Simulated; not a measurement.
**Four-centre ligand exchange**

Start structure (CH10OSi2, singlet), relaxed at PBE0-D4/def2-TZVP:

```json
{"atom": "Si1", "x (Å)": "-0.6918", "y (Å)": "-1.1689", "z (Å)": "1.2557"}
{"atom": "H2", "x (Å)": "0.6210", "y (Å)": "-1.5362", "z (Å)": "1.8411"}
{"atom": "H3", "x (Å)": "-0.8513", "y (Å)": "-1.7541", "z (Å)": "-0.0989"}
{"atom": "H4", "x (Å)": "-1.7616", "y (Å)": "-1.7412", "z (Å)": "2.1244"}
{"atom": "Si5", "x (Å)": "-1.0087", "y (Å)": "1.1488", "z (Å)": "1.2398"}
{"atom": "H6", "x (Å)": "1.8907", "y (Å)": "0.5544", "z (Å)": "-0.3882"}
{"atom": "O7", "x (Å)": "1.5720", "y (Å)": "-0.2898", "z (Å)": "-0.7159"}
{"atom": "C8", "x (Å)": "0.9970", "y (Å)": "-0.0876", "z (Å)": "-1.9881"}
{"atom": "H9", "x (Å)": "0.0948", "y (Å)": "1.8783", "z (Å)": "0.5545"}
{"atom": "H10", "x (Å)": "-2.2785", "y (Å)": "1.4954", "z (Å)": "0.5437"}
{"atom": "H11", "x (Å)": "-1.0910", "y (Å)": "1.6656", "z (Å)": "2.6335"}
{"atom": "H12", "x (Å)": "0.6202", "y (Å)": "-1.0530", "z (Å)": "-2.3258"}
{"atom": "H13", "x (Å)": "1.7306", "y (Å)": "0.2716", "z (Å)": "-2.7189"}
{"atom": "H14", "x (Å)": "0.1565", "y (Å)": "0.6169", "z (Å)": "-1.9566"}
```

The step: Si₂H₆ ([SiH3][SiH3]) + CH₄O ([CH3][OH]) → CH₈OSi₂ ([CH3][O][SiH2][SiH3]) + H₂; bonds formed: Si1–O7, H2–H6; bonds broken: Si1–H2, H6–O7. Program: an electronic-structure code. Basis: def2-TZVPP and def2-QZVPP. Cores are frozen in the correlated methods. Extrapolation: Hartree–Fock as exp(−7.88 √X), correlation as X^−2.97. Energies below are by CCSD(T) at an estimated basis limit (MP2 extrapolated from triple and quadruple zeta, plus CCSD(T) − MP2 in triple zeta).

(1) What are the electronic barrier and the energy of the step, from the start structure to the end structure? (An estimate is asked for; the value comes from the calculation.)

No T1 diagnostic of these runs exceeds 0.014.

Answers

(1) By the calculation: Barrier 1.642 eV; step energy -0.532 eV (downhill); reverse barrier, their difference, 2.173 eV. Barrier and step energy count from the start structure, the reverse barrier from the end structure.

The saddle point: One imaginary mode of 1149i cm⁻¹.
```tsv
pair	start (Å)	saddle (Å)	end (Å)
Si1–O7	3.13	1.85	1.65
H2–H6	3.31	1.17	0.75
Si1–H2	1.48	1.80	4.21
H6–O7	0.96	1.11	2.64
```

Zero-point energy (harmonic, PBE0-D4): ZPE is 2.762 eV at the start and 2.663 eV at the saddle, so the barrier goes from 1.642 to 1.542 eV.

Labels in which every atom is bracketed show which atoms are joined, not bond orders.

For scale, one of the runs: CCSD(T)/def2-TZVPP, 286 basis functions, launched by `dft run in.yaml --threads 8 --pin off --events-out ev --progress --plain --max-ram 19148MiB`. Time: 120 s of wall clock on 8 CPU threads of an Arm Neoverse V1; the host was shared. Peak host memory: 8.3 GiB.
